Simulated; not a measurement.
A series at Ge: from `N#[C][Ge]([C]#N)([C]#N)[C]#N`, ligands are replaced one by one, each step taking up H₂ and setting free `C#N`; n counts the steps. PBE0-D4/def2-TZVP geometries.

| n | molecule | HOMO energy, ωB97M-V/def2-TZVPP (eV) |
| --- | --- | --- |
| 0 | `N#[C][Ge]([C]#N)([C]#N)[C]#N` | -13.72 |
| 1 | `N#[C][GeH]([C]#N)[C]#N` | -13.14 |
| 2 | `N#[C][GeH2][C]#N` | -12.48 |
| 3 | `N#[C][GeH3]` | -11.99 |
| 4 | GeH₄ | ? |

**Question.** By hand: fit a straight line y = ȳ + b (n − n̄) to the 4 given rows and predict n = 4.

**Answer.** n̄ = 1.500, ȳ = -12.832; Σ(n − n̄)(y − ȳ) = 2.925, Σ(n − n̄)² = 5.000, so b = 0.585 eV a step. Prediction: -12.832 + (0.585) × (2.500) = -11.37 eV.

**Question.** By hand: compare with the computed value, -11.91 eV, and give the steps along the whole series.

**Answer.** The line misses by -0.54 eV (computed minus predicted). Steps: 0.58, 0.66, 0.49, 0.08 eV.

The steps differ by up to 0.58 eV without a steady trend. The highest orbital can change its character along such a series. The miss is 29.8 % of the series' range.

Wall-clock times of runs on species here: PBE0-D4/def2-TZVP vibrational analysis (5 runs), 17 s to 2.7 min each. They ran on 2 to 4 threads of various AMD EPYC, Arm Neoverse and Intel Xeon processors (where recorded), plus one NVIDIA H100 GPU for one of the runs. Some shared hosts and GPUs; development build.
